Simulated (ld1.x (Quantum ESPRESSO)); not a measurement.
## Scattering properties, ultrasoft potential for neptunium (Np)

ld1.x (Quantum ESPRESSO) 7.5 input, shortened:

```
&input
   title='Np', zed=93., rel=1, dft='REVPBE', iswitch=3,
   config='[Rn] 5f4 6d2 7s1 7p0'
 /
 &inputp
   pseudotype=3, tm=.true., lloc=-1, rcloc=3.15,
   nlcc=.true., rcore=1.10,
   which_augfun='PSQ', rmatch_augfun=0.85
 /
8
6S  1  0   2.00   0.00  2.15  2.50  0.0
7S  2  0   1.00   0.00  2.15  2.50  0.0
6P  2  1   6.00   0.00  2.35  2.75  0.0
7P  3  1   0.00   0.00  2.35  2.75  0.0
6D  3  2   2.00   0.00  3.10  3.75  0.0
6D  3  2   0.00   0.50  3.10  3.75  0.0
5F  4  3   4.00   0.00  0.90  1.05  0.0
5F  4  3   0.00   0.40  0.90  1.05  0.0
 &test
   configts(1)='5f4 6s2 6p6 6d2 7s1 7p0'
 /
```

The phase is arctan(r·u′/u) with u = r·R(r), unwrapped; energies in Ry, scanned from -6 to 5 Ry. A pole is an energy at which the radial function vanishes at the test radius. The pseudo phase is shifted by a multiple of π to meet the all-electron one at the reference energy, and phase errors are pseudo minus all-electron; the curves can meet again beyond the range given. Levels narrower than the energy grid can be missing from the lists of poles.

```csv
channel,radius (bohr),reference energy (Ry),"poles, all-electron","poles, pseudo",unbroken range about the reference energy with phases within 0.05 rad,phase error 1 Ry above the reference energy (rad)
s,4.05,-0.29,"0.49, 4.36","0.47, 2.83",below 1.2,-0.011
p,4.05,-0.07,"-1.68, 1.45","-1.68, 1.37, 3.58",below 1.9,-0.007
d,4.05,-0.13,"0.17, 3.03","0.17, 1.44",below 0.9,-0.028
f,4.05,-0.25,"-0.23, 2.03","-0.23, 2.03",below 3.2,+0.000
```

The ghost test of this file was not conclusive. Its overlap operator is not positive definite in a basis up to 400 Ry (lowest eigenvalue s -0.04), so the file is unfit for use: the generalised eigenproblem breaks down once the basis is large enough, and its test numbers describe a broken file.

Phases in the s channel:

| E (Ry) | all-electron | pseudo |
| --- | --- | --- |
| -6.00 | 1.465 | 1.465 |
| -5.74 | 1.463 | 1.463 |
| -5.48 | 1.460 | 1.460 |
| -5.22 | 1.457 | 1.457 |
| -4.96 | 1.454 | 1.454 |
| -4.70 | 1.450 | 1.450 |
| -4.44 | 1.446 | 1.446 |
| -4.18 | 1.441 | 1.441 |
| -3.92 | 1.436 | 1.436 |
| -3.66 | 1.423 | 1.423 |
| -3.40 | 1.427 | 1.427 |
| -3.14 | 1.419 | 1.419 |
| -2.88 | 1.410 | 1.410 |
| -2.62 | 1.400 | 1.400 |
| -2.36 | 1.388 | 1.388 |
| -2.10 | 1.373 | 1.373 |
| -1.84 | 1.354 | 1.353 |
| -1.58 | 1.327 | 1.327 |
| -1.32 | 1.288 | 1.288 |
| -1.06 | 1.224 | 1.224 |
| -0.80 | 1.096 | 1.095 |
| -0.54 | 0.713 | 0.712 |
| -0.28 | -0.617 | -0.617 |
| -0.02 | -1.293 | -1.295 |
| 0.24 | -1.483 | -1.486 |
| 0.50 | -1.574 | -1.581 |
| 0.76 | -1.637 | -1.649 |
| 1.02 | -1.693 | -1.719 |
| 1.28 | -1.756 | -1.820 |
| 1.54 | -1.848 | -2.062 |
| 1.80 | -2.023 | -3.321 |
| 2.06 | -2.533 | -4.364 |
| 2.32 | -3.753 | -4.570 |
| 2.58 | -4.295 | -4.658 |
| 2.84 | -4.473 | -4.714 |
| 3.10 | -4.559 | -4.760 |
| 3.36 | -4.610 | -4.807 |
| 3.62 | -4.646 | -4.868 |
| 3.88 | -4.673 | -4.965 |
| 4.14 | -4.696 | -5.186 |
| 4.40 | -4.715 | -6.025 |
| 4.66 | -4.734 | -7.220 |
| 4.92 | -4.752 | -7.536 |

Run time: the run behind this took 2.8 s of wall time on one thread (processor not recorded).
